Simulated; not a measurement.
No37+, 65 electrons, occupied as [Kr] 4d10 4f14 5s2 5p3.

All-electron calculation, scalar-relativistic Kohn-Sham, PBEsol, spin-polarised, spherical densities, finite nucleus; open shells are filled with parallel spins first (spin-orbit coupling, left out, can overturn this in heavy ions); Fermi nuclear charge, rms radius 5.9 fm (estimated from 0.836 A^(1/3) + 0.57 fm). Program: a radial shooting solver on a logarithmic mesh with Libxc functionals.

Energy parts (eV):
| part | energy |
|---|---|
| total | -976022.70 |
| kinetic | 1210019.07 |
| electron-nucleus | -2443773.51 |
| Hartree | 271669.67 |
| exchange-correlation | -13937.92 |

Orbitals (lengths in bohr, moments of r in powers of bohr):
| orbital | occ. | eigenvalue (eV) | <r^2> |
|---|---|---|---|
| 1s up | 1 | -151149.5 | 0.0001928 |
| 1s down | 1 | -151148.1 | 0.0001928 |
| 2s up | 1 | -30453.37 | 0.002838 |
| 2s down | 1 | -30452.58 | 0.002838 |
| 2p up | 3 | -24503.16 | 0.002705 |
| 2p down | 3 | -24502.05 | 0.002705 |
| 3s up | 1 | -8829.011 | 0.01820 |
| 3s down | 1 | -8828.112 | 0.01820 |
| 3p up | 3 | -7212.573 | 0.02043 |
| 3p down | 3 | -7211.615 | 0.02043 |
| 3d up | 5 | -6033.131 | 0.01717 |
| 3d down | 5 | -6032.209 | 0.01717 |
| 4s up | 1 | -3226.115 | 0.08103 |
| 4s down | 1 | -3224.665 | 0.08100 |
| 4p up | 3 | -2693.654 | 0.09686 |
| 4p down | 3 | -2692.044 | 0.09673 |
| 4d up | 5 | -2240.159 | 0.1030 |
| 4d down | 5 | -2238.333 | 0.1027 |
| 4f up | 7 | -1793.433 | 0.09335 |
| 4f down | 7 | -1791.613 | 0.09298 |
| 5s up | 1 | -1560.738 | 0.2875 |
| 5s down | 1 | -1552.033 | 0.2866 |
| 5p up | 3 | -1361.976 | 0.3444 |
| 5p down | 0 | -1352.465 | 0.3443 |

The highest occupied level is 5p up at -1362.0 eV. The density falls to 0.001 e/bohr^3 at r = 1.24 bohr. Summed over all electrons, <r^2> = 5.036 bohr^2, which gives a Langevin (diamagnetic) susceptibility term of -3.99 x 10^-6 cm^3/mol. For comparison, the ionisation energy in NIST's Atomic Spectra Database is 1350 eV (theoretical). In exact Kohn-Sham theory the highest level is minus the ionisation energy, but local and semilocal functionals leave it too shallow, through self-interaction and a potential that decays too fast; potentials with the right tail come closer. The electron density at the nucleus is 1.635e+07 e/bohr^3 (large components only). Spin moment in Bohr magnetons: 3. The spin density at the nucleus is -249.4 e/bohr^3 (1s -92.1, 2s 30.6, 3s 30.3, 4s 1.8, 5s -219.9).

Time and hardware: the run behind this needed 0.26 s (wall time) on one thread (processor not recorded).
